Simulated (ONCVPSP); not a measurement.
# revPBE ONCV dataset for actinium, scalar-relativistic all-electron reference.

```json
{
 "Element": "actinium",
 "Generator": "ONCVPSP 4.0.1",
 "Type": "optimised norm-conserving Vanderbilt (ONCV)",
 "Functional": "revPBE",
 "Relativity": "scalar-relativistic",
 "Frozen core": "[Xe] 4f14 5d10",
 "Valence charge": "11",
 "Reference configuration": "6s2 6p6 6d1 7s1.5 (charge +0.5)",
 "Partial waves": "6s+7s: rc 2.75 bohr, ncon 4, nbas 7, qcut 3.8 1/bohr, 2 projectors; 6p: rc 3.20 bohr, ncon 4, nbas 7, qcut 4.8 1/bohr, 1 projector; 6d: rc 4.00 bohr, ncon 4, nbas 9, qcut 4.1 1/bohr, 2 projectors, debl 2.2 Ha; f scattering state at 0.16 Ha: rc 4.10 bohr, ncon 5, nbas 9, qcut 3.1 1/bohr, 3 projectors, debl 2.6 Ha",
 "Local potential": "polynomial inside 2.70 bohr (lpopt 5, dvloc0 2 Ha)",
 "Core correction": "Teter function, fcfact 2.75, rcfact 1.05"
}
```

In the f channel the program set the typed energies aside and used -0.096, 2.504, 5.104 Ha.

All-electron outer shells of the reference configuration (revPBE, scalar-relativistic, ld1.x):

| shell | level (eV) | outermost node (bohr) | outermost maximum (bohr) |
| --- | --- | --- | --- |
| 6s | -43.31 | 0.84 | 1.47 |
| 6p | -22.85 | 0.95 | 1.75 |
| 7s | -6.17 | 1.90 | 3.67 |
| 6d | -4.70 | 1.17 | 2.62 |

Calculated quality:

```
Cutoffs needed             : 5.6 Ha and 7.8 Ha (the cutoffs (Ha) at which the residual kinetic energy of the hardest occupied pseudo-wave falls to 1 and 0.1 mHa per electron) The cutoffs count occupied waves only; projector 3 of the f channel, the hardest unoccupied one, needs 30 Ha at the loose tolerance.
Ghost test                 : no bound ghost flagged; GHOST(+) flagged for s at 196.2 eV
Largest excitation error   : -250 meV (all-electron minus pseudo) for 6s1 6p6 6d1 7s2, out of 4 test configurations
rms error of d²Exc/dni dnj : 3.89 mHa without and 1.60 mHa with the model core
```

Generation and tests took about 10 s on one core of a shared server CPU.
